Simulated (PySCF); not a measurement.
Results of a calculation; reference values are marked as such.
Si2GeH6Cl

Si2GeH6Cl is a small molecule (built as: Si site whose three back bonds go to SiH3, GeH3, Cl), neutral, doublet. The structure, one conformer, was relaxed in the gas phase by PBE0-D3(BJ)/def2-SVP. No frequency run checks that it is a minimum.

SMILES: [SiH3][Si](Cl)[GeH3]

```
atom   x (Å)   y (Å)   z (Å)
 Si1   0.836   0.514   0.219
 Si2  -1.214   1.545  -0.245
 Ge3   0.829  -1.864   0.395
 Cl4   2.193   1.049  -1.280
  H5  -1.066   3.027  -0.134
  H6  -2.209   1.065   0.764
  H7  -1.697   1.202  -1.619
  H8   0.458  -2.515  -0.952
  H9   2.225  -2.350   0.819
 H10  -0.203  -2.282   1.460
```

EPR values by unrestricted B3LYP, IGLO-III on Cl Si, def2-TZVP-core on Ge, pcH-1 on H (-core: s and p functions uncontracted, three tight s functions added).

**Question.** Predict g and the largest hyperfine couplings. Where does the spin sit?

**Answer.** g = 2.0018, 2.0100, 2.0113. The spin sits on Si1 (82 %, bonded to 1 Cl + 1 Ge + 1 Si) by Mulliken populations.
| atom | isotope | isotropic (MHz) | dipolar, principal values (MHz) |
| --- | --- | --- | --- |
| Si1 | 29Si | -447.1 | -153.0, 75.9, 77.1 |
| H8 | 1H | 70.0 | -1.7, -0.6, 2.3 |
| H7 | 1H | 61.1 | -2.3, -0.2, 2.5 |
| Si2 | 29Si | -40.7 | -12.2, 4.8, 7.4 |
| Cl4 | 35Cl | 9.9 | -18.3, -16.2, 34.5 |
| Ge3 | 73Ge | -16.2 | -4.4, 1.7, 2.7 |

**Question.** How do the isotropic couplings move with BHandHLYP?

**Answer.** Si1 -447.1 to -484.4 MHz, H8 70.0 to 68.3 MHz, H7 61.1 to 59.5 MHz, Si2 -40.7 to -39.3 MHz.

Hyperfine couplings lack scalar relativity, which matters from Cu on.

Of two timed runs behind this (inputs of 10 atoms), the shorter needed 2.5 min of wall time and the longer 2.6 min, on one thread of Arm Neoverse V1. The hosts were shared, so the times are rough.
